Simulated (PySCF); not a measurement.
Geometry:
```csv
atom,x (Å),y (Å),z (Å)
W1,0.106,0.060,-0.610
C2,-0.876,0.575,1.406
C3,0.480,0.997,1.539
C4,1.297,-0.159,1.474
C5,0.472,-1.300,1.289
C6,-0.882,-0.850,1.255
H7,-1.753,1.218,1.467
H8,0.830,2.019,1.680
H9,2.385,-0.165,1.493
H10,0.815,-2.330,1.211
H11,-1.764,-1.484,1.182
Br12,2.579,0.073,-1.541
C13,0.227,1.792,-1.631
O14,0.287,2.808,-2.156
C15,-1.714,0.196,-1.413
O16,-2.767,0.269,-1.867
C17,0.115,-1.414,-1.980
O18,0.107,-2.288,-2.720
```

Geometry: PBE0-D3(BJ)/def2-SVP; GIAO absolute shieldings from PySCF 2.14, gas phase, scalar relativity only through the core potential, averaged over equivalent atoms.

At KT2/pcSseg-1 (def2-TZVP on W) (293 basis functions):
```
           atoms  σ (ppm)
             C15    -52.8
         C13/C17    -31.4
  C2/C3/C4/C5/C6     91.6
H7/H8/H9/H10/H11    25.91
            Br12   3596.6
             O16   -161.7
         O14/O18   -116.6
```

What do these become at PBE0/pcSseg-1 (def2-TZVP on W)?

## Answers


```csv
atoms,σ at PBE0/pcSseg-1 (def2-TZVP on W),change
C15,-76.5,-23.7
C13/C17,-53.8,-22.4
C2/C3/C4/C5/C6,85.6,-6.0
H7/H8/H9/H10/H11,25.89,-0.02
Br12,3710.7,+114.1
O16,-188.3,-26.6
O14/O18,-138.9,-22.3
```

The largest change is at Br12 (bromine bonded to W). Cost: 293 basis functions. The order of the carbon signals is the same at both levels.

W is described by an effective core potential, so it has no shielding of its own here; spin–orbit effects on the atoms bonded to it, which can be large, are absent, and the values of these neighbours are rough. Relativistic effects, spin–orbit coupling among them, are left out; they matter for Br and for the light atoms bonded to it. The averaged C atoms aren't alike in the static structure (σ from 63 to 103 ppm); the average presumes fast exchange among these sites.

Wall times with 18 atoms in the input: KT2/pcSseg-1 W:def2-TZVP NMR shielding, 53 s; PBE0/pcSseg-1 W:def2-TZVP NMR shielding, 60 s. They ran on 2 threads of Intel Xeon 6975P-C. This isn't a like-for-like benchmark. The hosts were shared, so the times are rough.
